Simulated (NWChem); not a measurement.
Species: AlAsH6; SMILES of its parts [AlH3].[AsH3]

```xyz
8

Al     0.0000     1.9307    -0.1845
H      0.0174     2.5671     1.2841
H      1.3682     1.8635    -1.0126
H     -1.3869     1.8671    -0.9813
As     0.0044    -0.5851     0.5895
H     -1.1290    -1.1096     1.4388
H      1.1418    -1.1082     1.4342
H      0.0029    -1.6871    -0.4433
```
Atoms are numbered in this order, from 1.

Computed with NWChem. Pople sets run with spherical d functions. STO-3G and 3-21G are far too small for this property and stand as cheap habits. The geometry was optimised at PBE0/def2-SVP. B3LYP is NWChem's, with the RPA form of VWN correlation. Field at 589 nm.

```json
[
 {"level": "B3LYP/STO-3G", "isotropic polarisability (bohr³)": "25.4", "anisotropy (bohr³)": "3.5", "relative time": "1"},
 {"level": "B3LYP/6-31G*", "isotropic polarisability (bohr³)": "57.5", "anisotropy (bohr³)": "21.1", "relative time": "6"},
 {"level": "B3LYP/def2-SVP", "isotropic polarisability (bohr³)": "62.1", "anisotropy (bohr³)": "15.4", "relative time": "6"},
 {"level": "B3LYP/def2-SVPD", "isotropic polarisability (bohr³)": "73.7", "anisotropy (bohr³)": "23.5", "relative time": "10"},
 {"level": "B3LYP/aug-cc-pVDZ", "isotropic polarisability (bohr³)": "74.9", "anisotropy (bohr³)": "23.5", "relative time": "60"},
 {"level": "B3LYP/def2-TZVPD", "isotropic polarisability (bohr³)": "74.4", "anisotropy (bohr³)": "23.1", "relative time": "40"}
]
```

Relative times are rough (shared machine, one core).
